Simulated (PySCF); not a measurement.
H₃IOSiZn, singlet, geometry from GFN2-xTB (such geometries of metal compounds can be far from the true shape) (all electrons, no relativity).

The PySCF input:
```python
from pyscf import gto, scf, mcscf
import numpy

mol = gto.Mole()
mol.atom = '''
    Zn    0.162488   -0.101921   -0.524949
    I    -0.971521    0.649251    1.453921
    O     1.289808   -0.871269   -1.536610
    Si    2.097524   -1.409169   -2.824977
    H     1.174223   -2.217702   -3.628340
    H     3.193720   -2.193993   -2.256819
    H     2.564212   -0.242414   -3.581606
'''
mol.basis = 'sto-3g'
mol.charge = 0
mol.spin = 0
mol.verbose = 4
mol.build()

mf = scf.RHF(mol)
mf.kernel()
mc = mcscf.CASSCF(mf, 5, 6)
mc.kernel()
occ = numpy.linalg.eigvalsh(mc.fcisolver.make_rdm1(mc.ci, mc.ncas, mc.nelecas))[::-1]
ss = mc.fcisolver.spin_square(mc.ci, mc.ncas, mc.nelecas)[0]
print('natural occupations', occ.round(4), ' <S^2>', round(ss, 4))
```

Task: Give the SCF-reference HOMO-LUMO gap at the level CASSCF(6,5)/STO-3G in PySCF.

Result: 10.82 eV

Task: Give the SCF-reference dipole moment at the level CASSCF(6,5)/STO-3G.

Result: 4.25 D

Task: Estimate the SCF-reference HOMO energy that CASSCF(6,5)/STO-3G returns for this input.

Result: -4.84 eV

Task: What is the computed SCF-reference Mulliken (on the basis functions themselves) charges in atom order (CASSCF(6,5)/STO-3G)?

Result: Zn1 0.61, I2 -0.34, O3 -0.63, Si4 0.86, H5 -0.17, H6 -0.17, H7 -0.17

Task: What is the computed number of basis functions (CASSCF(6,5)/STO-3G)?

Result: 62
